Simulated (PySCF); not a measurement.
**Db⁹⁹⁺ (dubnium, charge +99): PBE0 calculation**

Configuration: [He] 2s2 2p2, high-spin 3P determinant. Calculation: PySCF 2.14, in an uncontracted even-tempered set (17 s from 99 bohr⁻², ratio 2.2; 13 p from 130 bohr⁻², ratio 2.2; 5 d from 470 bohr⁻², ratio 2.4; 5 f from 700 bohr⁻², ratio 2.4; 4 g from 1100 bohr⁻², ratio 2.4); scalar relativity by spin-free X2C-1e.

```
Total energy                                                  : -19461.17 hartree
One-electron energy                                           : -19906.53 hartree
Hartree (Coulomb) energy                                      : 618.98 hartree
Exchange-correlation energy                                   : -173.62 hartree
⟨S²⟩                                                          : 2.0000
⟨L²⟩                                                          : 2.000
Sum of ⟨r⟩                                                    : 0.1928 bohr
Sum of ⟨r²⟩                                                   : 0.009471 bohr²
Traceless quadrupole moment −½Σ⟨3z² − r²⟩ along its main axis : 0.000887 e·bohr²
```

| shell | electrons | mean orbital energy (hartree) | rms radius, mean of both spins (bohr) |
| --- | --- | --- | --- |
| 1s α | 1 | -6439.36339 | 0.0122 |
| 1s β | 1 | -6436.99262 | 0.0122 |
| 2s α | 1 | -1630.61490 | 0.0486 |
| 2s β | 1 | -1625.68686 | 0.0486 |
| 2p α | 2 | -1393.66769 | 0.0471 |

Spin-orbit coupling is strong in this species (close to jj coupling), so the high-spin LS determinant is a model state, not a physical level.

Densities and radii are taken from the X2C orbitals without a picture-change correction, which distorts them close to the nucleus.
